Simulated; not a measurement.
Reaction (hydrogenolysis of the Si–Ga bond): `C#CC[SiH2][GaH2]` + H₂ → `C#CC[SiH3]` + `[GaH3]`

Gas-phase electronic energies from the program, PBE0-D4/def2-TZVP geometries. CCSD(T)/CBS adds triple-zeta CCSD(T) − MP2 to the extrapolated MP2 energy (def2 sets, frozen cores). This one scheme is used for every species. For Ga outer-core shells are correlated without core-valence functions, which leaves a few kJ/mol of doubt a bond. Scalar relativity is left out up to krypton. One conformer a species, not always the lowest.

```json
{"level": "HF/def2-SVP", "ΔE (kJ/mol)": "-48.9"}
{"level": "CCSD/CBS(def2)", "ΔE (kJ/mol)": "8.8"}
```

(1) What does CCSD(T)/CBS give? (Estimate.)

(2) What do rigid-rotor, harmonic-oscillator terms from PBE0-D4/def2-TZVP frequencies (298.15 K, 1 bar) make of the CCSD(T)/CBS value? (Best estimate.)

Largest T1 diagnostic among the species: 0.013.

Results:

(1) Computed: +19.2 kJ/mol. The listed levels differ from it by -68.1, -10.4 kJ/mol.

(2) The program gave: ΔZPE = +6.5 kJ/mol, ΔH = +22.0 kJ/mol, ΔS = 29 J/(mol·K), ΔG = +13.5 kJ/mol. Modes under 50 cm⁻¹ make the entropy rough.

From BLYP to BHLYP (50 % exact exchange), in def2-TZVPP and without D4, ΔE moves by −8.9 kJ/mol. The D4 term adds +17.9 kJ/mol with B3LYP and +9.5 kJ/mol with PBE0; it sums over pairs of atoms, weighted by their polarisabilities, and B3LYP, whose exchange is more repulsive, gets the larger term. Leaving LDA and LC-ωPBE aside and taking each functional with its dispersion term where it has one, the values, not all of them listed here, spread over 33.7 kJ/mol, from CAM-B3LYP-D4 to revPBE-D4. LDA lies +18.3 kJ/mol from PBE without D4.

CCSD(T)/CBS has its own doubt, a few kJ/mol and more with outer-core shells, so smaller differences from it don't rank the levels.

B3LYP here is the variant with VWN-RPA as its local correlation; programs differ in this.

Wall times of runs on species here (2 to 12 atoms): revPBE-D4/def2-TZVPP single point (4 runs), 0.1 to 1.7 s each; PBE0-D4/def2-TZVPP single point (4 runs), 0.05 to 2.4 s each; CCSD(T)/def2-SVP single point (4 runs), 0.1 to 3.6 s each; LC-wPBE/def2-TZVPP single point (2 runs), 1.6 to 2.1 s each; PBE0-D4/def2-TZVP relaxation (4 runs), 0.15 to 25 s each; PBE0-D4/def2-TZVP vibrational analysis (4 runs), 0.15 s to 1.9 min each. They ran on 2 to 4 threads of AMD EPYC 9R14 or AMD EPYC 9R45 (where recorded). Some hosts were shared, and the program was a development build.
